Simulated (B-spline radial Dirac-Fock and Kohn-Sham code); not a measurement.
# Atomic SCF run for Rf⁴⁺

ΔSCF core binding energies without Breit or QED terms, calculated with a radial finite-basis atomic code. Keys: rel is the Hamiltonian (dirac, or spin-free x2c and nr, where L3 and M5 stand for the whole 2p and 3d shells), method is hf or an exchange,correlation pair (spin-unpolarised, also for the hole states), nuc the nuclear model, radius_factor scales its radius, rmax is the box in bohr, h the logarithmic mesh step, order the B-spline order, points the quadrature points per cell, c_factor scales the speed of light, and damp, ndamp, maxit and tol steer the iteration. The run stops when the commutator error falls below 10·tol·max(1, Z/10), or the numerical noise floor, and the energy has settled to about 1e-8 Ha; the virial ratio is −V/T.

Input (task.json):

```json
{"items": [{"Z": 104, "q": 4, "cfg": [[1, 0, 2], [2, 0, 2], [2, 1, 6], [3, 0, 2], [3, 1, 6], [3, 2, 10], [4, 0, 2], [4, 1, 6], [4, 2, 10], [4, 3, 14], [5, 0, 2], [5, 1, 6], [5, 2, 10], [5, 3, 14], [6, 0, 2], [6, 1, 6]], "A": 267, "rrms": 5.9532, "do": "settings", "holes": ["K", "L3", "M5"],
  "settings": [{"rel": "dirac", "method": "hf", "nuc": "fermi", "radius_factor": 1.0, "rmax": 45.0, "h": 0.3, "order": 8, "points": 10, "c_factor": 5.0, "maxit": 60, "damp": 0.5, "ndamp": 3, "tol": 1e-08}]}]}
```

Command: `python xray2_run.py task.json out`

Ground-state iterations:

```
iter   energy (Ha)        error
   1   -34435.19879123  5.08e+00
   2   -34443.82440448  9.82e-01
   3   -34457.17576916  1.83e-01
   4   -34457.50051069  5.87e-02
   5   -34457.52323619  1.16e-02
   6   -34457.52453573  5.89e-03
   7   -34457.52491986  6.75e-04
   8   -34457.52492990  3.81e-04
   9   -34457.52493159  1.69e-05
  10   -34457.52493159  5.03e-07
```

The ground state converged in 10 iterations, with total energy -34457.52493 Ha, virial ratio 1.99282 and highest orbital energy -73.16 eV. ΔSCF binding energies: K (1s) 131063.3 eV, L3 (2p3/2) 22678.2 eV, M5 (3d5/2) 5221.4 eV.
